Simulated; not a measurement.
Harmonic frequencies (cm⁻¹) at PBE0-D4/def2-TZVP from the program: 220, 234, 367, 436, 553, 608, 655, 656, 759, 785, 936, 977, 1040, 1418, 2220, 2229, 2673, 3606.

Each molecule was computed in one conformer, which needn't be the lowest.

Question: Which molecule is it?
A. `S[SiH]1BN1`
B. `C=CN=C`
C. `SB1N[SiH2]1`
D. `NB1[SiH2]S1`

Answer: C.

Wall times of runs on species here: PBE0-D4/def2-TZVP vibrational analysis (4 runs), 73 s to 3.2 min each. They ran on 2 to 4 threads of various Arm Neoverse and Intel Xeon processors (where recorded). Some shared hosts; development build.
